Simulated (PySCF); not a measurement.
Peak assignment

Molfile (atoms numbered from 1):
```
C6H10O
     RDKit          3D

 17 18  0  0  0  0  0  0  0  0999 V2000
   -1.2984    0.0608    0.8436 C   0  0  0  0  0  0  0  0  0  0  0  0
   -1.0690    0.9396   -0.4086 C   0  0  0  0  0  0  0  0  0  0  0  0
    0.0802    0.1784   -1.0898 C   0  0  1  0  0  0  0  0  0  0  0  0
    1.3902    0.4215   -0.3224 C   0  0  0  0  0  0  0  0  0  0  0  0
    1.1615   -0.4576    0.9297 C   0  0  0  0  0  0  0  0  0  0  0  0
   -0.2345   -1.0292    0.6307 C   0  0  2  0  0  0  0  0  0  0  0  0
   -0.2158   -1.1762   -0.7819 O   0  0  0  0  0  0  0  0  0  0  0  0
   -1.1637    0.6025    1.7911 H   0  0  0  0  0  0  0  0  0  0  0  0
   -2.3054   -0.3798    0.8474 H   0  0  0  0  0  0  0  0  0  0  0  0
   -0.8039    1.9804   -0.1724 H   0  0  0  0  0  0  0  0  0  0  0  0
   -1.9566    0.9570   -1.0567 H   0  0  0  0  0  0  0  0  0  0  0  0
    0.1456    0.3083   -2.1779 H   0  0  0  0  0  0  0  0  0  0  0  0
    2.2505    0.0701   -0.9095 H   0  0  0  0  0  0  0  0  0  0  0  0
    1.5524    1.4840   -0.0898 H   0  0  0  0  0  0  0  0  0  0  0  0
    1.1942    0.1051    1.8740 H   0  0  0  0  0  0  0  0  0  0  0  0
    1.9025   -1.2669    0.9940 H   0  0  0  0  0  0  0  0  0  0  0  0
   -0.4546   -1.9951    1.1037 H   0  0  0  0  0  0  0  0  0  0  0  0
  1  2  1  0
  2  3  1  0
  3  4  1  0
  4  5  1  0
  5  6  1  0
  6  7  1  0
  6  1  1  0
  7  3  1  0
  1  8  1  0
  1  9  1  0
  2 10  1  0
  2 11  1  0
  3 12  1  6
  4 13  1  0
  4 14  1  0
  5 15  1  0
  5 16  1  0
  6 17  1  1
M  END
```

[PySCF: σ from GIAO-HF/pcSseg-1; geometry: PBE0-D3(BJ)/def2-SVP; couplings computed with B3LYP/pcJ-1 (without the spin–dipole term); no solvent; non-relativistic; fast rotation and ring inversion assumed for equivalent nuclei; one conformer]

δ = σ(ref) − σ, references computed at the same level: 13C and 1H vs TMS.

**Question.** Assign these signals to the numbered atoms. 13C{1H} NMR (computed): δ 66.5 (CH), 28.3 (CH2).

**Answer.** 
66.5 → C3/C6, sp3 CH bonded to O: the inductive effect lowers its shielding
28.3 → C1/C2/C4/C5, sp3 CH2 in a ring: a saturated carbon with 2 carbon neighbours and no heteroatom attached

**Question.** Assign these signals to the numbered atoms. 1H NMR (400 MHz, computed): δ 3.85 (m, 2H), 1.51 (m, 4H), 0.92 (m, 4H).

**Answer.** 
```tsv
δ (ppm)	atoms	environment	reason
3.85	H12/H17	hydrogen on an sp3 CH bonded to O	its carbon carries O, which withdraws density
1.51	H9/H11/H13/H16	hydrogen on an sp3 CH2 in a ring	–
0.92	H8/H10/H14/H15	hydrogen on an sp3 CH2 in a ring	–
```

Splittings below 1 Hz are ignored in the labels, and close J values are merged. Couplings among chemically equivalent protons are left out too, so labels in AA′BB′ or AA′XX′ sets are apparent multiplicities. Unscaled 3J(H,H) at this level run about 10 % above measured values. Shifts are as computed. Against solution values, carbons near 30 ppm lie about -0 ppm off and those near 130 ppm about +7 ppm. Of 1211 compounds with measured shifts, 218 miss one by over three times the rms of a fit or turn the order of signals round; such compounds aren't used in these exercises.

Wall time of the runs with 17 atoms in the input: HF/pcSseg-1 NMR shielding, 7.2 s; B3LYP/pcJ-1 indirect spin-spin coupling, 45 s. They ran on one thread (processor not recorded). This isn't a like-for-like benchmark.
